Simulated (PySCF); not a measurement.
C₅H₅, charge +1, singlet, at a GFN2-xTB geometry (a state made from the parent by changing its charge); MP2/6-31G** run with PySCF.

Input for PySCF:
```python
from pyscf import gto, scf, mp

mol = gto.M(
    atom='''
C    -0.53205616   -0.86345666    0.14388559
C     0.60418263   -1.18011352   -0.35438501
C     1.05943595    0.25463779   -0.27272510
C     0.08461013    1.12149630    0.09047123
C    -1.19724398    0.37659824    0.36352611
H     1.17786828   -2.03625580   -0.63843588
H     2.10066614    0.46260954   -0.46133939
H     0.18898738    2.18084087    0.24823848
H    -2.00355871    0.58350347   -0.34606612
H    -1.57753439    0.55432895    1.37296595
''',
    basis='6-31g**',
    charge=1,
    verbose=4,
)

mf = scf.RHF(mol)
mf.kernel()

pt = mp.MP2(mf)
pt.kernel()
print('E(MP2) = %.10f' % pt.e_tot)
```

Output, abridged:

```
PySCF version 2.14.0

[INPUT] verbose = 4
[INPUT] num. atoms = 10
[INPUT] num. electrons = 34
[INPUT] charge = 1
[INPUT] spin (= nelec alpha-beta = 2S) = 0
[INPUT] symmetry False subgroup None
[INPUT] Mole.unit = angstrom
[INPUT] Symbol           X                Y                Z      unit          X                Y                Z       unit  Magmom
[...]
nuclear repulsion = 150.61451052896
number of shells = 45
number of NR pGTOs = 170
number of NR cGTOs = 95
basis = 6-31g**
ecp = {}

******** <class 'pyscf.scf.hf.RHF'> ********
method = RHF
initial guess = minao
damping factor = 0
level_shift factor = 0
DIIS = <class 'pyscf.scf.diis.CDIIS'>
diis_start_cycle = 1
diis_space = 8
diis_damp = 0
SCF conv_tol = 1e-09
SCF conv_tol_grad = None
SCF max_cycles = 50
direct_scf = True
direct_scf_tol = 1e-13
Set gradient conv threshold to 3.16228e-05
Initial guess from minao.
init E= -193.649691962604
[...]
cycle= 1 E= -191.72419941811  delta_E= 1.93  |g|= 0.555  |ddm|= 2.92
[...]
cycle= 2 E= -191.82054668299  delta_E= -0.0963  |g|= 0.247  |ddm|= 0.864
[...]
cycle= 3 E= -191.836848713386  delta_E= -0.0163  |g|= 0.0695  |ddm|= 0.26
[...]
cycle= 4 E= -191.839279636204  delta_E= -0.00243  |g|= 0.0304  |ddm|= 0.122
[...]
cycle= 5 E= -191.83972558372  delta_E= -0.000446  |g|= 0.0123  |ddm|= 0.0358
[...]
cycle= 6 E= -191.83990362324  delta_E= -0.000178  |g|= 0.0062  |ddm|= 0.0269
[...]
cycle= 7 E= -191.839952784667  delta_E= -4.92e-05  |g|= 0.00305  |ddm|= 0.0167
[...]
cycle= 8 E= -191.839960924456  delta_E= -8.14e-06  |g|= 0.000901  |ddm|= 0.00732
[...]
cycle= 9 E= -191.839962367018  delta_E= -1.44e-06  |g|= 0.000447  |ddm|= 0.00311
[...]
cycle= 10 E= -191.839962794842  delta_E= -4.28e-07  |g|= 0.000281  |ddm|= 0.00146
[...]
cycle= 11 E= -191.839963055905  delta_E= -2.61e-07  |g|= 0.000166  |ddm|= 0.0014
[...]
cycle= 12 E= -191.839963171597  delta_E= -1.16e-07  |g|= 6.11e-05  |ddm|= 0.0013
[...]
cycle= 13 E= -191.83996318399  delta_E= -1.24e-08  |g|= 2.34e-05  |ddm|= 0.000435
[...]
cycle= 14 E= -191.839963185125  delta_E= -1.13e-09  |g|= 1.1e-05  |ddm|= 0.000125
[...]
cycle= 15 E= -191.839963185282  delta_E= -1.58e-10  |g|= 4.42e-06  |ddm|= 3.9e-05
[...]
Extra cycle  E= -191.839963185295  delta_E= -1.26e-11  |g|= 2.66e-06  |ddm|= 6.75e-06
converged SCF energy = -191.839963185295

******** <class 'pyscf.mp.mp2.RMP2'> ********
nocc = 17, nmo = 95
E(RMP2) = -192.485409177926  E_corr = -0.645445992631095
E(SCS-RMP2) = -192.476058666034  E_corr = -0.63609548073933
E_corr(same-spin) = -0.159738127405366
E_corr(oppo-spin) = -0.485707865225729
E(MP2) = -192.4854091779
```
